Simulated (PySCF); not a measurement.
All of these have the formula C5H7N3. Method used: TDDFT PBE0/def2-SVPD, vertical, gas phase, core orbitals frozen in the response in PySCF 2.14.0, density-fitted response routines. Geometries: GFN2-xTB; one conformer of each isolated species. Triplets are in the Tamm–Dancoff approximation.

A. `C=Cn1cnnc1C`
B. `n1(CC=C)nncc1`
C. `CCC1=NN=NC=C1`
D. `[H]/N=C/Cn1ccnc1`

Lowest singlet levels (six at most, fewer where fewer were computed) with oscillator strengths:

1. 219 nm (f 0.004); 199 nm (f 0.007); 196 nm (f 0.006); 183 nm (f 0.055); 181 nm (f 0.189); 176 nm (f 0.013); T1 4.48 eV
2. 249 nm (f 0.020); 236 nm (f 0.003); 204 nm (f 0.002); 198 nm (f 0.031); 195 nm (f 0.076); 193 nm (f 0.015); T1 4.27 eV
3. 364 nm (f 0.004); 332 nm (f 0.000); 300 nm (f 0.000); 279 nm (f 0.005); 207 nm (f 0.006); 190 nm (f 0.005); T1 2.47 eV
4. 260 nm (f 0.000); 228 nm (f 0.034); 213 nm (f 0.364); 192 nm (f 0.010); 186 nm (f 0.003); 181 nm (f 0.011); T1 3.84 eV

**Question.** Match each spectrum to its molecule.

**Answer.** 1 = B, 2 = D, 3 = C, 4 = A.
- A: S1 at 4.76 eV, HOMO→LUMO (97%); Löwdin shares by element: HOMO nitrogen 80% or more, carbon 16% or more; LUMO carbon 55% or more, nitrogen 8% or more (atoms not listed hold the other 37%); HOMO -7.27 and LUMO -1.19 eV; point group Cs, 1 of its 6 listed states under f = 0.0005.
- B: S1 at 5.67 eV, HOMO→LUMO+1 (55%), HOMO→LUMO (40%); Löwdin shares by element: HOMO nitrogen 83%, carbon 10% or more; LUMO carbon 59% or more, hydrogen 11% or more (atoms not listed hold the other 30%); HOMO -7.54 and LUMO -0.47 eV.
- C: S1 at 3.41 eV, HOMO→LUMO (100%); Löwdin shares by element: HOMO nitrogen 86%, carbon 5% or more; LUMO nitrogen 52%, carbon 23% or more (atoms not listed hold the other 25%); HOMO -6.91 and LUMO -1.78 eV.
- D: S1 at 4.99 eV, HOMO→LUMO (74%), HOMO-2→LUMO (17%); Löwdin shares by element: HOMO carbon 73% or more, nitrogen 10% or more (atoms not listed hold the other 17%); LUMO carbon 44% or more, nitrogen 36% or more, hydrogen 5% or more; HOMO -6.78 and LUMO -0.78 eV.

Timing: 4 timed runs behind this (TDDFT PBE0/def2-SVPD; inputs of 15 atoms) took 24 to 86 s of wall time each, on one thread of various Arm Neoverse and Intel Xeon processors (where recorded). Some hosts were shared, so the times are rough.
